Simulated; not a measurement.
All-electron atom: Lr X in [Rn] 5f8.

Method: Dirac Kohn-Sham, LB94 model potential, spin-unpolarised, spherical densities, finite nucleus; open shells fill j = l - 1/2 first; Fermi nuclear charge, rms radius 5.95 fm (estimated from 0.836 A^(1/3) + 0.57 fm); computed with a radial shooting solver on a logarithmic mesh with Libxc functionals.

Energy parts (hartree):
part                    energy
kinetic             49772.7411
electron-nucleus  -100176.2389
Hartree             13287.8808
(The LB94 potential has no energy functional, so no total or exchange-correlation energy is given.)

Orbitals (lengths in bohr, moments of r in powers of bohr; <r^-3> diverges for s and p1/2; r(max) is where P^2 peaks):
| orbital | occ. | eigenvalue (hartree) | <r^-3> | r(max) | <r> | <r^2> |
|---|---|---|---|---|---|---|
| 1s1/2 | 2 | -5654.655 | - | 0.006489 | 0.01142 | 0.0001866 |
| 2s1/2 | 2 | -1110.576 | - | 0.04040 | 0.04696 | 0.002691 |
| 2p1/2 | 2 | -1078.316 | - | 0.02763 | 0.03723 | 0.001791 |
| 2p3/2 | 4 | -825.5487 | 53990 | 0.03816 | 0.04910 | 0.002943 |
| 3s1/2 | 2 | -294.9742 | - | 0.1150 | 0.1232 | 0.01754 |
| 3p1/2 | 2 | -279.5080 | - | 0.1055 | 0.1147 | 0.01550 |
| 3p3/2 | 4 | -219.6307 | 14080 | 0.1260 | 0.1358 | 0.02148 |
| 3d3/2 | 4 | -195.0375 | 2538 | 0.09598 | 0.1163 | 0.01588 |
| 3d5/2 | 6 | -183.8131 | 1809 | 0.1013 | 0.1223 | 0.01744 |
| 4s1/2 | 2 | -84.49696 | - | 0.2550 | 0.2655 | 0.07977 |
| 4p1/2 | 2 | -77.16770 | - | 0.2496 | 0.2617 | 0.07818 |
| 4p3/2 | 4 | -60.75956 | 3931 | 0.2882 | 0.3015 | 0.1032 |
| 4d3/2 | 4 | -49.11286 | 684.0 | 0.2747 | 0.2943 | 0.09969 |
| 4d5/2 | 6 | -46.24930 | 471.9 | 0.2851 | 0.3054 | 0.1071 |
| 4f5/2 | 6 | -30.94300 | 124.9 | 0.2361 | 0.2863 | 0.09501 |
| 4f7/2 | 8 | -30.12874 | 114.8 | 0.2407 | 0.2916 | 0.09838 |
| 5s1/2 | 2 | -24.46975 | - | 0.5132 | 0.5322 | 0.3170 |
| 5p1/2 | 2 | -21.35624 | - | 0.5212 | 0.5449 | 0.3339 |
| 5p3/2 | 4 | -16.86913 | 1065 | 0.5969 | 0.6261 | 0.4397 |
| 5d3/2 | 4 | -12.25825 | 163.9 | 0.6259 | 0.6726 | 0.5122 |
| 5d5/2 | 6 | -11.58671 | 110.9 | 0.6483 | 0.6979 | 0.5510 |
| 5f5/2 | 6 | -6.29072 | 20.37 | 0.7254 | 0.8405 | 0.8180 |
| 5f7/2 | 2 | -6.16214 | 18.49 | 0.7381 | 0.8563 | 0.8487 |
| 6s1/2 | 2 | -8.06114 | - | 1.028 | 1.084 | 1.304 |
| 6p1/2 | 2 | -6.96682 | - | 1.086 | 1.155 | 1.486 |
| 6p3/2 | 4 | -5.95319 | 239.2 | 1.251 | 1.325 | 1.948 |
| 6d3/2 | 0 | -4.51146 | 31.25 | 1.444 | 1.544 | 2.651 |
| 6d5/2 | 0 | -4.38317 | 21.41 | 1.493 | 1.592 | 2.814 |
| 7s1/2 | 0 | -3.92878 | - | 2.001 | 2.024 | 4.521 |

The highest occupied level is 6p3/2 at -161.99 eV. The density falls to 0.001 e/bohr^3 at r = 2.64 bohr. For comparison, the ionisation energy in NIST's Atomic Spectra Database is 165 eV (theoretical). In exact Kohn-Sham theory the highest level is minus the ionisation energy, but local and semilocal functionals leave it too shallow, through self-interaction and a potential that decays too fast; potentials with the right tail come closer.

Beside tabulated values, note that spin-unpolarised runs miss the spin-polarisation part of the exchange energy of open shells.

Cost: the run behind this needed 0.26 s (wall time) on one thread (processor not recorded).
